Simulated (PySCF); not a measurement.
# Multinuclear NMR of C₆H₉ClN₂Si

Bonds (- single, = double, # triple, : aromatic): N1-C2, C2:C3, C3:C4, C4:C5, C5:N6, N6:C7, C7-Si8, Si8-C9, C9-Cl10, C7:C2. N1 carries H11, H12; C3 carries H13; C4 carries H14; C5 carries H15; Si8 carries H16, H17; C9 carries H18, H19.

PySCF 2.14 calculation with GIAO PBE0/pcSseg-1 shieldings and geometry from GFN2-xTB; non-relativistic Hamiltonian, fast rotation and ring inversion assumed for equivalent nuclei, no solvent, one conformer.

(1) What are the 29Si shifts?

(2) Predict the 15N NMR data.

Answers

(1) 
| atoms | environment | σ (ppm) | δ (ppm) |
| --- | --- | --- | --- |
| Si8 | silicon bonded to 2 C, 2 H | 400.6 | -49.3 |

Shieldings were converted by a linear fit to measured shifts: 29Si: δ = 279.94 − 0.822σ (rms 8.9 ppm, 72 shifts, 25.8 ppm with the 6 outliers that the fit left out vs TMS, solution or neat liquid). A few per cent of atoms miss by over 2 rms, more outside the fitted compound classes.

On a 500 MHz spectrometer 29Si resonates near 99.3 MHz, so 1 ppm is 99.3 Hz.

(2) 
```csv
atoms,environment,σ (ppm),δ (ppm)
N6,pyridine-type ring nitrogen,-109.9,-46.8
N1,aniline-type nitrogen,192.4,-325.4
```

Shieldings were converted by a linear fit to measured shifts: 15N (scatter 6.3 ppm rms vs CH3NO2, solution or neat liquid). A few per cent of atoms miss by over 2 rms, more outside the fitted compound classes.

On a 600 MHz spectrometer 15N resonates near 60.8 MHz, so 1 ppm is 60.8 Hz.

The PBE0/pcSseg-1 NMR shielding run behind this (19 atoms in its input) took 94 s of wall time on one thread of Arm Neoverse N1, with a peak memory of 0.96 GiB. The host was shared, so the time is rough.
